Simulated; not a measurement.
Results of a calculation; reference values are marked as such.
All-electron atom: neutral lawrencium in [Rn] 5f14 7s2 7d1 (not the ground configuration). Code: a radial shooting solver on a logarithmic mesh with Libxc functionals. Model: Dirac Kohn-Sham, PBE, spin-unpolarised, spherical densities, finite nucleus; open shells fill j = l - 1/2 first; Fermi nuclear charge, rms radius 5.95 fm (estimated from 0.836 A^(1/3) + 0.57 fm).

Spin-orbit splittings of the eigenvalues, e(l+1/2) - e(l-1/2), with zeta = 2 splitting/(2l+1) and mean radii in bohr:

[
 {"shell": "2p", "occ.": "6", "splitting (eV)": "6830", "zeta (eV)": "4553", "<r> j=l-1/2": "0.03733", "<r> j=l+1/2": "0.04918"},
 {"shell": "3p", "occ.": "6", "splitting (eV)": "1619", "zeta (eV)": "1080", "<r> j=l-1/2": "0.1149", "<r> j=l+1/2": "0.1361"},
 {"shell": "3d", "occ.": "10", "splitting (eV)": "303.5", "zeta (eV)": "121.4", "<r> j=l-1/2": "0.1165", "<r> j=l+1/2": "0.1225"},
 {"shell": "4p", "occ.": "6", "splitting (eV)": "445.4", "zeta (eV)": "296.9", "<r> j=l-1/2": "0.2620", "<r> j=l+1/2": "0.3018"},
 {"shell": "4d", "occ.": "10", "splitting (eV)": "77.61", "zeta (eV)": "31.04", "<r> j=l-1/2": "0.2947", "<r> j=l+1/2": "0.3059"},
 {"shell": "4f", "occ.": "14", "splitting (eV)": "21.93", "zeta (eV)": "6.267", "<r> j=l-1/2": "0.2873", "<r> j=l+1/2": "0.2926"},
 {"shell": "5p", "occ.": "6", "splitting (eV)": "118.3", "zeta (eV)": "78.84", "<r> j=l-1/2": "0.5500", "<r> j=l+1/2": "0.6330"},
 {"shell": "5d", "occ.": "10", "splitting (eV)": "17.31", "zeta (eV)": "6.922", "<r> j=l-1/2": "0.6868", "<r> j=l+1/2": "0.7147"},
 {"shell": "5f", "occ.": "14", "splitting (eV)": "2.654", "zeta (eV)": "0.7583", "<r> j=l-1/2": "0.9752", "<r> j=l+1/2": "1.010"},
 {"shell": "6p", "occ.": "6", "splitting (eV)": "18.46", "zeta (eV)": "12.31", "<r> j=l-1/2": "1.301", "<r> j=l+1/2": "1.584"},
 {"shell": "7d", "occ.": "1", "splitting (eV)": "0.03268", "zeta (eV)": "0.01307", "<r> j=l-1/2": "11.26", "<r> j=l+1/2": "11.57"}
]

Timing: the calculation behind this took 0.22 s on one thread (processor not recorded).
